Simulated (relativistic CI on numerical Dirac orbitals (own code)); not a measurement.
# Charge states of plutonium

Computed by Dirac-Coulomb-Breit CI, orbitals from a KLI potential per configuration, QED by a radiative potential, valence Slater integrals scaled by 0.9 (own radial code, finite nucleus).

Each species is treated in one configuration, given outside its closed core. Radial values are for the open shell of highest l, unscaled and averaged over j; ζ includes the Breit term. Labels give the leading LS character, summed over repeated terms.

```tsv
Ion	Configuration	Its lowest level	LS weight (%)	⟨r⟩ (bohr)	⟨r²⟩ (bohr²)	F² (cm⁻¹)	F⁴ (cm⁻¹)	ζ (cm⁻¹)
Pu	5f6.7s2	7F_0	59	1.464	2.852	67180	43090	2095
Pu⁺	5f6.7s	8F_1/2	65	1.43	2.617	68430	43950	2055
Pu²⁺	5f6	7F_0	63	1.394	2.418	70110	45110	2031
Pu³⁺	5f5	6H°_5/2	77	1.304	2.057	75790	49180	2230
Pu⁴⁺	5f4	5I_4	84	1.239	1.826	80540	52620	2434
Pu⁵⁺	5f3	4I°_9/2	84	1.187	1.658	84700	55660	2642
Pu⁶⁺	4f14.5d10.5f3.6s2.6p5	5H_3	88	1.161	1.575	86990	57360	2668
Pu⁷⁺	4f14.5d10.5f3.6s2.6p4	6H°_5/2	57	1.138	1.505	89140	58950	2695
```

At low charge ζ of a weakly bound d or f electron comes out too small.

Cost: 8 timed runs behind this took 0.11 to 0.39 s of wall time each (median 0.16 s), on one thread (processor not recorded).
